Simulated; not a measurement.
Values are calculated unless marked as measured or tabulated.
Ionisation of neutral hassium, [Rn] 5f14 6d6 7s2, to Hs+, [Rn] 5f14 6d5 7s2, under several functionals. Scalar-relativistic Kohn-Sham, spin-polarised, spherical densities, finite nucleus; open shells are filled with parallel spins first (spin-orbit coupling, left out, can overturn this in heavy ions); a radial shooting solver on a logarithmic mesh with Libxc functionals.

BLYP: E(Hs) (hartree) -42526.7718; Exc (hartree) -637.9179; IE (eV) 8.045; -e(HOMO) (eV) 3.908; <r> HOMO (bohr) 2.161; IE error (eV) +0.445
SOGGA: E(Hs) (hartree) -42514.8448; Exc (hartree) -626.1880; IE (eV) 7.891; -e(HOMO) (eV) 3.805; <r> HOMO (bohr) 2.146; IE error (eV) +0.291
MS2 meta-GGA: E(Hs) (hartree) -42524.8252; Exc (hartree) -633.6004; IE (eV) 7.994; -e(HOMO) (eV) 3.924; <r> HOMO (bohr) 2.141; IE error (eV) +0.394
Wu-Cohen GGA: E(Hs) (hartree) -42522.7344; Exc (hartree) -633.9470; IE (eV) 8.076; -e(HOMO) (eV) 3.966; <r> HOMO (bohr) 2.139; IE error (eV) +0.476
exchange-only PBE: E(Hs) (hartree) -42518.2092; Exc (hartree) -629.3341; IE (eV) 6.750; -e(HOMO) (eV) 2.791; <r> HOMO (bohr) 2.217; IE error (eV) -0.850
PBE: E(Hs) (hartree) -42525.2239; Exc (hartree) -636.4382; IE (eV) 7.953; -e(HOMO) (eV) 3.865; <r> HOMO (bohr) 2.152; IE error (eV) +0.353
TASK exchange with Perdew-Wang LDA correlation: E(Hs) (hartree) -42528.8153; Exc (hartree) -631.3774; IE (eV) 6.860; -e(HOMO) (eV) 2.982; <r> HOMO (bohr) 2.153; IE error (eV) -0.740
LDA (Slater exchange, Perdew-Zunger correlation): E(Hs) (hartree) -42505.1783; Exc (hartree) -616.6707; IE (eV) 8.494; -e(HOMO) (eV) 4.334; <r> HOMO (bohr) 2.138; IE error (eV) +0.894

NIST Atomic Spectra Database: 7.6 eV (semi-empirical). Closest: SOGGA. The Delta-SCF values span 1.74 eV, the total energies 23.64 hartree. The highest occupied level is 6d. Open shells are spherical and high-spin; term and fine-structure splittings are not resolved. Spin-orbit splitting is averaged out at the scalar-relativistic level.

Timing: 16 timed runs behind this took 0.36 to 0.65 s of wall time each (median 0.46 s), on one thread (processor not recorded).
